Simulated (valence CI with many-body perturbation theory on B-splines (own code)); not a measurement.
Values are calculated unless marked as measured or tabulated.
Sensitivity of CI+MBPT for Bk66+

Method: valence CI with perturbative core correlation (CI+MBPT): three valence electrons over a frozen Dirac-Fock core [Ar] 3d10, radial functions for each j: 6 s, 6 p, 5 d, 3 f, 1 g, with the one-electron correlation potential Σ1 (screened to all orders), the two-electron term Σ2, the three-electron term Σ3, Breit, model QED; selected single and double excitations, second order for the rest, scaled by the run's own slope (own B-spline code, finite nucleus).

No measured spectrum was set against this ion. As an estimate, large intervals hold to a few tenths of a per cent, small ones and those within an open d or f shell to about a per cent.

The reference run has the lowest level (4s^2 4p1/2) J=1/2 and an ionisation energy of 5037.50 eV. Its largest variational space holds 2855 state functions.

Levels are named by their leading jj configuration (3d3/2^4 stands for four electrons in 3d with j = 3/2), which in mixed levels can hold well under half, so a name can repeat and another be missing. Letters in brackets count levels of one name in rising energy.

Changed runs:
A. Breit term on → off; QED terms on → off; shift of the energy in Σ1 (hartree) 0 → 26.45
B. highest l in the core sums 6 → 3
C. highest l with Σ1, explicit Σ2 and valence Breit (higher l get mean screening factors) 3 → 0; scale of Σ2 1 → 0.8
D. logarithmic knot step 0.27 → 0.8 (bad on purpose)

Excitation energies of the reference run in cm⁻¹, and shifts in cm⁻¹:

```
                     Level  Reference       A      B       C      D
        (4s 4p1/2^2) J=1/2    1317250   +2747    +88   -3719  -1485
        (4s^2 4p3/2) J=3/2    3408690  +35774  +1149   -4345  +1163
(4s 4p1/2 4p3/2) J=3/2 [a]    4554010  +38780  +1046  -12525   -301
    (4s 4p1/2 4p3/2) J=5/2    4659580  +40653  +1217   -7962   -308
(4s 4p1/2 4p3/2) J=3/2 [b]    4796090  +39842  +1147   -4241   -294
    (4s 4p1/2 4p3/2) J=1/2    4817300  +38818   +987   -1599   -325
        (4s^2 4d3/2) J=3/2    5408310  +47792   +593   +6185   +364
        (4s^2 4d5/2) J=5/2    6069720  +58201  +1224   +3096   +400
     (4p1/2^2 4p3/2) J=3/2    6104640  +42599  +1092  +13832  -1760
(4s 4p1/2 4d3/2) J=3/2 [a]    6452340  +50626   +740   -8526  -1077
    (4s 4p1/2 4d3/2) J=5/2    6552980  +52381   +908   -4990  -1074
    (4s 4p1/2 4d3/2) J=1/2    6707310  +50347   +610   +1063  -1071
    Ionisation energy (eV)    5037.50   +9.99  +0.69   +3.61  +0.04
```

Timing: 5 timed runs behind this took 18 to 35 s of wall time each (median 28 s), on one thread of Arm Neoverse N1. The hosts were shared, so the times are rough.
